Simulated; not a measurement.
Ac7+, configuration [Xe] 4f14 5d10 6s1 6p3 (not the ground configuration).

All-electron calculation, scalar-relativistic Kohn-Sham, PBE, spin-polarised, spherical densities, finite nucleus; open shells are filled with parallel spins first (spin-orbit coupling, left out, can overturn this in heavy ions); Fermi nuclear charge, rms radius 5.6697 fm. Program: a radial shooting solver on a logarithmic mesh with Libxc functionals.

Energy parts (hartree):
| part | energy |
|---|---|
| total | -25679.9989 |
| kinetic | 29778.4442 |
| electron-nucleus | -64399.4952 |
| Hartree | 9383.1491 |
| exchange-correlation | -442.0970 |

Orbitals (lengths in bohr, moments of r in powers of bohr; <r^-3> diverges for s and p1/2):
orbital  occ.  eigenvalue (hartree)      <r^2>      <r>  <r^-3>
1s up       1             -3934.844  0.0002873  0.01433       -
1s down     1             -3934.836  0.0002873  0.01433       -
2s up       1             -728.9570   0.004311  0.06021       -
2s down     1             -728.9532   0.004311  0.06021       -
2p up       3             -613.0168   0.003791  0.05562   41310
2p down     3             -613.0115   0.003791  0.05562   41310
3s up       1             -184.0490    0.02761   0.1553       -
3s down     1             -184.0442    0.02761   0.1553       -
3p up       3             -151.5590    0.02926   0.1588    9890
3p down     3             -151.5539    0.02926   0.1588    9889
3d up       5             -121.8308    0.02431   0.1442    1131
3d down     5             -121.8259    0.02431   0.1442    1131
4s up       1             -47.98135     0.1287   0.3378       -
4s down     1             -47.97361     0.1287   0.3378       -
4p up       3             -37.34670     0.1491   0.3624    2551
4p down     3             -37.33838     0.1491   0.3624    2552
4d up       5             -26.12407     0.1638   0.3772   263.9
4d down     5             -26.11478     0.1637   0.3772   264.0
4f up       7             -14.05118     0.1685   0.3785   57.74
4f down     7             -14.04134     0.1684   0.3783   57.77
5s up       1             -12.60981     0.5682   0.7131       -
5s down     1             -12.58883     0.5674   0.7128       -
5p up       3              -9.38934     0.7218   0.8022   575.1
5p down     3              -9.36540     0.7179   0.8003   576.6
5d up       5              -5.87387      1.023   0.9500   47.54
5d down     5              -5.83088      1.004   0.9418   48.34
6s up       1              -4.25089      2.501    1.503       -
6s down     0              -4.10062      2.474    1.493       -
6p up       3              -3.35923      3.318    1.730   125.0
6p down     0              -3.19742      3.322    1.730   125.6

The highest occupied level is 6p up at -91.409 eV. The configuration is held as typed, so some empty levels lie below it. Summed over all electrons, <r^2> = 33.70 bohr^2, which gives a Langevin (diamagnetic) susceptibility term of -26.7 x 10^-6 cm^3/mol. Spin moment in Bohr magnetons: 4. The electron density at the nucleus is 5.309e+06 e/bohr^3 (large components only).

The calculation behind this needed 0.28 s of wall time on one thread (processor not recorded).
